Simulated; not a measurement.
InH2(OEt) (C2H7InO). The state is a triplet with charge 0. Geometry r2SCAN-D4/def2-SVP, that of the neutral singlet; atoms count from 1.

```xyz
11

In   -1.414   -1.006   -1.334
H    -3.096   -1.219   -1.570
H    -0.009   -1.555   -2.154
O    -1.210    0.158    0.290
C    -0.082    0.662    0.947
C     1.255    0.291    0.328
H    -0.162    1.769    0.993
H    -0.097    0.316    2.002
H     2.091    0.729    0.898
H     1.396   -0.803    0.309
H     1.328    0.659   -0.711
```

In the def2 sets In takes a core potential; there is no spin–orbit coupling. At PBE0-D4/def2-TZVP a singlet of charge 0 lies 4.37 eV below the triplet at the same geometry.

(1) Estimate the Mulliken populations from the PBE0/def2-TZVP orbitals of the program.

(2) Where does the spin sit?

(3) And the Mayer bond orders between bonded heavy atoms (over 0.3)?

Answers

(1) 
```tsv
atom	charge (e)	spin (α − β)
In1	-0.13	1.12
H2	-0.07	-0.05
H3	-0.05	-0.01
O4	-0.11	0.80
C5	-0.06	-0.04
C6	-0.40	0.00
H7	0.18	0.11
H8	0.16	0.06
H9	0.15	0.00
H10	0.17	0.01
H11	0.16	0.01
```
Mulliken values and Mayer orders depend strongly on the basis.

(2) Summed by element: In 1.12, H 0.12, O 0.80, C -0.04, of 2 unpaired in all. Largest on single atoms: In1 1.12, O4 0.80, H7 0.11.

(3) In1–O4 0.45 (2.01 Å); O4–C5 1.07 (1.40 Å); C5–C6 1.02 (1.52 Å).
